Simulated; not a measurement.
A nudged elastic band was laid between two geometries of BrCl₃H₂HfO (8 atoms, charge 0, multiplicity 1).

All numbers below come from RKS B3LYP-D4/def2-SVP.

```json
{
 "movable images": "5",
 "climbing image": "yes",
 "spring": "5.0 eV/Å²",
 "optimiser": "quadratic models (default)",
 "start path": "through a guess of the saddle point",
 "force threshold": "0.05 eV/Å",
 "iteration limit": "60",
 "end points": "relaxed"
}
```

Initial state:

```xyz
8
Properties=species:S:1:pos:R:3
Hf -0.051 -0.081 0.154
Cl -0.077 -0.200 2.533
Cl 2.060 -0.418 -0.858
Cl -1.304 1.688 -0.789
O -1.024 -1.619 -0.352
H -1.525 -2.388 -0.630
Br 1.698 2.674 1.233
H 1.458 2.253 2.579
```

Final state:

```xyz
8
Properties=species:S:1:pos:R:3
Hf 0.396 0.335 -0.326
Cl -0.963 0.874 2.649
Cl 1.455 -0.052 -2.385
Cl -1.302 1.890 -0.851
O -0.245 -1.372 0.197
H -0.638 -2.201 0.477
Br 2.291 1.215 1.131
H 0.243 1.220 2.979
```

(1) What changes between the two ends?

(2) Give the energies along the band, and the barrier.

(3) What is the geometry of the highest image?

(4) What are the harmonic wavenumbers there?

## Answers

(1) Bonds broken: Hf1–Cl2, Br7–H8. Bonds formed: Hf1–Br7, Cl2–H8.

(2) The forces met the threshold. The highest image is number 3 of 0 to 6, 0.41 eV above the first end and 0.35 eV above the last; the last end lies 0.06 eV above the first. A vibrational analysis at the climbing image gives one clearly imaginary mode, 175i cm⁻¹: a first-order saddle point. The orbitals stay closed-shell, which can raise the energy where a bond breaks towards radicals; this wasn't checked here.

```csv
image,path coordinate (Å),energy (eV),Hf1–Cl2 (Å),Br7–H8 (Å),Hf1–Br7 (Å)
0,0.00,0.00,2.38,1.43,3.44
1,0.63,0.04,2.41,1.44,3.25
2,1.25,0.19,2.47,1.48,3.04
3,1.88,0.41,2.65,1.78,2.78
4,2.71,0.31,2.91,2.24,2.64
5,3.53,0.15,3.16,2.47,2.58
6,4.36,0.06,3.31,2.76,2.55
```

(3) 
```xyz
8
Properties=species:S:1:pos:R:3
Hf 0.193 0.307 0.009
Cl -0.176 0.052 2.621
Cl 2.028 -0.240 -1.360
Cl -1.239 1.799 -1.102
O -0.771 -1.326 -0.081
H -1.232 -2.161 0.032
Br 1.685 2.254 1.324
H 0.748 1.224 2.428
```

(4) 175i, 12, 84, 93, 111, 159, 169, 198, 262, 339, 365, 372, 386, 629, 643, 758, 1107, 3948 cm⁻¹.

Time of the run: 2.1 min on 4 threads of AMD EPYC 9R45 96-Core Processor (Zen 5), with other jobs on the host, peak memory 0.47 GiB.
